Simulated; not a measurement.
One change: `CC(C)[O][GaH][Cl]` becomes `CC(C)O[SiH](F)F`.

PBE0-D4/def2-TZVP geometries, multiplicity 1. Each molecule was computed in one conformer, which needn't be the lowest.

Scalar relativity is left out up to krypton.

```csv
property,`CC(C)[O][GaH][Cl]`
size of the dipole moment (ωB97M-V/def2-TZVPP) / D,0.91
HOMO–LUMO gap (B3LYP/def2-TZVPP) / eV,6.60
LUMO energy (B3LYP/def2-TZVPP) / eV,-1.32
HOMO energy (PBE0/def2-TZVPP) / eV,-8.14
HOMO–LUMO gap (PBE/def2-TZVPP) / eV,4.87
HOMO energy (PBE/def2-TZVPP) / eV,-6.70
```

**Question.** What does the change do to each property? (An estimate is asked.)

**Answer.** The program gave:
```json
{"property": "size of the dipole moment (ωB97M-V/def2-TZVPP) / D", "`CC(C)O[SiH](F)F`": "2.55", "shift": "1.64"}
{"property": "HOMO–LUMO gap (B3LYP/def2-TZVPP) / eV", "`CC(C)O[SiH](F)F`": "9.11", "shift": "2.51"}
{"property": "LUMO energy (B3LYP/def2-TZVPP) / eV", "`CC(C)O[SiH](F)F`": "0.55", "shift": "1.87"}
{"property": "HOMO energy (PBE0/def2-TZVPP) / eV", "`CC(C)O[SiH](F)F`": "-8.80", "shift": "-0.66"}
{"property": "HOMO–LUMO gap (PBE/def2-TZVPP) / eV", "`CC(C)O[SiH](F)F`": "7.26", "shift": "2.39"}
{"property": "HOMO energy (PBE/def2-TZVPP) / eV", "`CC(C)O[SiH](F)F`": "-7.25", "shift": "-0.55"}
```

With PBE0 the HOMO falls by 0.66 eV and the LUMO rises by 1.90 eV, so the gap widens by about 2.56 eV. PBE moves the HOMO by -0.55 eV and ωB97M-V by -0.74 eV. Dipoles are sizes alone; their direction can turn.

B3LYP here is the variant with VWN-RPA as its local correlation; programs differ in this.

Positive LUMOs are unbound, so they and the gaps depend on the basis.

Wall-clock times of runs on species here (14 to 15 atoms): PBE0-D4/def2-TZVPP single point (2 runs), 2.8 to 8.5 s each; wB97M-V/def2-TZVPP single point (2 runs), 4 to 12 s each; PBE0-D4/def2-TZVP relaxation (2 runs), 43 to 52 s each. They ran on one NVIDIA H100 GPU, with 2 threads of AMD EPYC 7R13. The hosts and some GPUs were shared with other jobs. The program was a development build.
